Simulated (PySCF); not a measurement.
Compound: C₄H₃NO₂S.
SMILES with atom numbers: `[O:1]=[N+:2]([O-:3])[c:4]1[cH:5][cH:6][cH:7][s:8]1` (hydrogens: H9 on C5; H10 on C6; H11 on C7)
Bond orders are those of one Lewis drawing.

Method: PBE0-D3(BJ)/def2-SVP geometry optimisation, gas phase in PySCF; density fitting, grid level 1; the optimiser is geomeTRIC in internal coordinates, started from a GFN2-xTB structure with every atom displaced at random (about 0.01 Å).

Step 4: E = -20588.0060 eV
```
atom  x, y, z in Å  |  force x, y, z in eV/Å
O1      2.4854    1.4226   -0.7504   -0.352   0.356  -0.097
N2      1.9918    0.3223   -0.6167    0.635   0.199   0.243
O3      2.6023   -0.7147   -0.7458   -0.274  -0.350  -0.067
C4      0.6141    0.2512   -0.2186    0.474  -0.239  -0.246
C5     -0.0333   -0.9212    0.0812   -0.256   0.380  -0.043
C6     -1.3736   -0.6478    0.4430    0.006   0.084   0.174
C7     -1.6536    0.7007    0.4262   -0.377  -0.068  -0.080
S8     -0.3423    1.6766   -0.0749    0.199  -0.383   0.121
H9      0.4497   -1.8955    0.0375    0.026   0.009  -0.030
H10    -2.0967   -1.4116    0.7277   -0.050   0.021   0.020
H11    -2.6038    1.1767    0.6664   -0.031  -0.009   0.006
```

Step 5: E = -20588.0344 eV
```
atom  x, y, z in Å  |  force x, y, z in eV/Å
O1      2.4568    1.4521   -0.7649    0.078  -0.062   0.028
N2      2.0186    0.3308   -0.6057   -0.209  -0.050  -0.158
O3      2.6216   -0.7077   -0.7639    0.090   0.101   0.063
C4      0.6380    0.2305   -0.2180   -0.008   0.050   0.100
C5     -0.0425   -0.9175    0.0908   -0.001  -0.311  -0.085
C6     -1.3867   -0.6512    0.4495    0.202   0.179   0.046
C7     -1.6559    0.6979    0.4238   -0.149   0.037  -0.083
S8     -0.3177    1.6501   -0.0640   -0.041   0.020   0.103
H9      0.4278   -1.8992    0.0448    0.011  -0.007  -0.004
H10    -2.1179   -1.4120    0.7261    0.033   0.025   0.000
H11    -2.6022    1.1856    0.6572   -0.006   0.017  -0.011
```

Task: Estimate the geometry and energy of step 6. (The exact step hangs on the optimiser's Hessian estimate; all steps are aligned on step 5, rigid shifts and turns removed.)

Result: E = -20588.0289 eV, largest force 0.464 eV/Å
```
atom  x, y, z in Å  |  force x, y, z in eV/Å
O1      2.4482    1.4554   -0.7702   -0.065   0.039   0.011
N2      2.0162    0.3315   -0.6130    0.104  -0.007  -0.028
O3      2.6418   -0.6937   -0.7678   -0.091  -0.049   0.035
C4      0.6418    0.2159   -0.2096   -0.047   0.123   0.065
C5     -0.0402   -0.9364    0.0861   -0.046   0.186   0.029
C6     -1.3734   -0.6352    0.4575   -0.306  -0.350   0.005
C7     -1.6739    0.7061    0.4159    0.438  -0.102  -0.004
S8     -0.3098    1.6389   -0.0320    0.029   0.227  -0.132
H9      0.4187   -1.9230    0.0343   -0.031  -0.001   0.005
H10    -2.1050   -1.3924    0.7390   -0.024  -0.044  -0.010
H11    -2.6245    1.1925    0.6355    0.038  -0.022   0.023
```

The energy changes by +0.0056 eV. The first-order estimate −F·Δx gives -0.0238 eV and the mean of the old and new forces, exact on a quadratic surface, +0.0055 eV. The step makes an angle of 59° with the force vector and moves no atom by more than 0.035 Å. The energy falls at the start of this step and ends higher, so the step passed the lowest point of its straight line.

The cost below is that of the whole optimisation. Time: 83 s; peak memory 0.51 GiB. Hardware: an Arm Neoverse V1 with one thread, no GPU, shared host with 32 logical CPUs at a one-minute load of 16.
